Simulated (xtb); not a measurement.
xtb input (GFN2-xTB):

```bash
xtb mol.xyz --gfn 2 --sp --chrg -1 --uhf 0
```
mol.xyz:
```
3

Al     1.02648321     0.33286195     0.30980769
I     -0.27461804     1.66521205    -1.37820297
I      0.02283913    -1.74685743     1.30221241
```

End of the output:

```
         :::::::::::::::::::::::::::::::::::::::::::::::::::::
         ::                     SUMMARY                     ::
         :::::::::::::::::::::::::::::::::::::::::::::::::::::
         :: total energy              -8.965975541340 Eh    ::
         :: gradient norm              0.095855385668 Eh/a0 ::
         :: HOMO-LUMO gap              1.878600999494 eV    ::
         ::.................................................::
         :: SCC energy                -8.992966673883 Eh    ::
         :: -> isotropic ES            0.123966263055 Eh    ::
         :: -> anisotropic ES         -0.005292364090 Eh    ::
         :: -> anisotropic XC         -0.005448502642 Eh    ::
         :: -> dispersion             -0.003059875070 Eh    ::
         :: repulsion energy           0.026991132543 Eh    ::
         :: add. restraining           0.000000000000 Eh    ::
         :: total charge              -1.000000000000 e     ::
         :::::::::::::::::::::::::::::::::::::::::::::::::::::

           -------------------------------------------------
          |                Property Printout                |
           -------------------------------------------------

    * Orbital Energies and Occupations

         #    Occupation            Energy/Eh            Energy/eV
      -------------------------------------------------------------
         1        2.0000           -0.5322248             -14.4826
         2        2.0000           -0.5248612             -14.2822
         3        2.0000           -0.2618172              -7.1244
         4        2.0000           -0.2285827              -6.2201
         5        2.0000           -0.2277636              -6.1978
         6        2.0000           -0.2273291              -6.1859
         7        2.0000           -0.2266826              -6.1683
         8        2.0000           -0.2209741              -6.0130
         9        2.0000           -0.0701199              -1.9081 (HOMO)
Note: The following floating-point exceptions are signalling: IEEE_DENORMAL
normal termination of xtb
        10                         -0.0010826              -0.0295 (LUMO)
        11                          0.0415950               1.1319
        12                          0.0860737               2.3422
        13                          0.0959367               2.6106
        14                          0.1201967               3.2707
        15                          0.1410690               3.8387
        16                          0.2183820               5.9425
        17                          0.2321789               6.3179
        18                          0.2488864               6.7725
        19                          0.2503228               6.8116
        20                          0.2660317               7.2391
       ...                                ...                  ...
        27                          1.5116618              41.1344
      -------------------------------------------------------------
                  HL-Gap            0.0690373 Eh            1.8786 eV
             Fermi-level           -0.0356013 Eh           -0.9688 eV

     #   Z          covCN         q      C6AA      α(0)
     1  13 Al       1.657    -0.016   208.251    35.345
     2  53 I        0.834    -0.492   409.868    34.949
     3  53 I        0.834    -0.492   409.868    34.949

 Mol. C6AA /au·bohr⁶  :       2954.860776
 Mol. C8AA /au·bohr⁸  :     274419.774998
 Mol. α(0) /au        :        105.244422

Wiberg/Mayer (AO) data.
largest (>0.10) Wiberg bond orders for each atom

 ---------------------------------------------------------------------------
     #   Z sym  total        # sym  WBO       # sym  WBO       # sym  WBO
 ---------------------------------------------------------------------------
     1  13 Al   2.094 --     2 I    1.047     3 I    1.047
     2  53 I    1.045 --     1 Al   1.047
     3  53 I    1.045 --     1 Al   1.047
 ---------------------------------------------------------------------------

Topologies differ in total number of bonds
Writing topology from bond orders to xtbtopo.mol

molecular dipole:
                 x           y           z       tot (Debye)
 q only:        0.202       0.066       0.061
   full:        0.400       0.130       0.121       1.111
molecular quadrupole (traceless):
                xx          xy          yy          xz          yz          zz
 q only:        8.083       1.280      -6.979      -1.103      12.030      -1.105
  q+dip:       12.639       1.531     -11.375      -2.513      20.446      -1.264
   full:       12.220       1.731     -10.752      -2.011      18.899      -1.468

           -------------------------------------------------
          | TOTAL ENERGY               -8.965975541340 Eh   |
          | GRADIENT NORM               0.095855385668 Eh/α |
          | HOMO-LUMO GAP               1.878600999494 eV   |
           -------------------------------------------------

------------------------------------------------------------------------
------------------------------------------------------------------------
 total:
 SCF:
```
